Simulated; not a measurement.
Fr31+, configuration [Kr] 4d10 4f10.

Calculated with a radial shooting solver on a logarithmic mesh with Libxc functionals: Dirac Kohn-Sham, exchange-only PBE, spin-unpolarised, spherical densities, finite nucleus; open shells fill j = l - 1/2 first; Fermi nuclear charge, rms radius 5.6951 fm.

Energy parts (eV):
part                   energy
total              -648814.54
kinetic             774441.27
electron-nucleus  -1599605.99
Hartree             186956.54
exchange            -10606.36

Orbitals (lengths in bohr, moments of r in powers of bohr; r(max) is where P^2 peaks):
orbital,occ.,eigenvalue (eV),r(max)
1s1/2,2,-102117.3,0.008954
2s1/2,2,-19482.25,0.05277
2p1/2,2,-18803.30,0.03815
2p3/2,4,-15892.43,0.04645
3s1/2,2,-5542.803,0.1485
3p1/2,2,-5232.768,0.1378
3p3/2,4,-4569.141,0.1544
3d3/2,4,-4065.028,0.1192
3d5/2,6,-3926.441,0.1237
4s1/2,2,-2034.263,0.3285
4p1/2,2,-1895.963,0.3245
4p3/2,4,-1717.105,0.3555
4d3/2,4,-1493.026,0.3425
4d5/2,6,-1458.327,0.3513
4f5/2,6,-1169.120,0.2970
4f7/2,4,-1159.823,0.3006

The highest occupied level is 4f7/2 at -1159.8 eV. Summed over all electrons, <r^2> = 4.764 bohr^2, which gives a Langevin (diamagnetic) susceptibility term of -3.77 x 10^-6 cm^3/mol. The density falls to 0.001 e/bohr^3 at r = 1.15 bohr.

The run behind this took 0.12 s of wall time on one thread (processor not recorded).
